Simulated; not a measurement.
`[CH3][Sn]([CH3])([CH3])[Cl]` → `[CH3][Sn+]([CH3])[CH3]` + Cl⁻  (heterolysis of the Sn–Cl bond)

Calculated with an electronic-structure code (gas phase, PBE0-D4/def2-TZVP geometries, no zero-point term in ΔE). CCSD(T)/CBS adds triple-zeta CCSD(T) − MP2 to the extrapolated MP2 energy (def2 sets, frozen cores). This one scheme is used for every species, atoms too. Functionals use def2-TZVPP. Anions take the def2 sets with diffuse functions and neutrals don't, so finite-basis rows favour the anion. def2 core potentials past Kr. For Sn outer-core shells are correlated without core-valence functions, so the limit isn't a true one: a few kJ/mol of doubt a bond, and 10 to 20 or more in all where bonds break to atoms.

CCSD(T)/CBS gives +700.2 kJ/mol.

Another level gave +674.7 kJ/mol. Which?
A. r2SCAN0-D4/def2-TZVPP
B. LDA (SPW92)/def2-TZVPP
C. CCSD(T)/def2-TZVPP
D. CAM-B3LYP-D4/def2-TZVPP

D. CAM-B3LYP-D4 674.7, CCSD(T)/def2-TZVPP 682.2, r2SCAN0-D4 687.0, LDA (SPW92) 694.0 kJ/mol.

Largest T1 diagnostic among the species: 0.011.

From PBE to PBE0 (25 % exact exchange), in def2-TZVPP and without D4, ΔE moves by +12.8 kJ/mol. The D4 term adds +16.5 kJ/mol with B3LYP and +9.3 kJ/mol with PBE0; it sums over pairs of atoms, weighted by their polarisabilities, and B3LYP, whose exchange is more repulsive, gets the larger term.

B3LYP here is the variant with VWN-RPA as its local correlation; programs differ in this.

CCSD(T)/CBS has its own doubt, a few kJ/mol and more with outer-core shells, so smaller differences from it don't rank the levels.

Wall times of runs on species here (13 to 14 atoms): CAM-B3LYP-D4/def2-TZVPP single point (2 runs), 9 to 12 s each on 2 threads, plus one NVIDIA H100 GPU for one of the runs; PBE0-D4/def2-TZVP vibrational analysis (2 runs), 2.7 to 7.9 min each on 2 threads, plus one NVIDIA H100 GPU for one of the runs. The processor was AMD EPYC 7R13 (where recorded). Some hosts and some GPUs were shared with other jobs. The program was a development build.
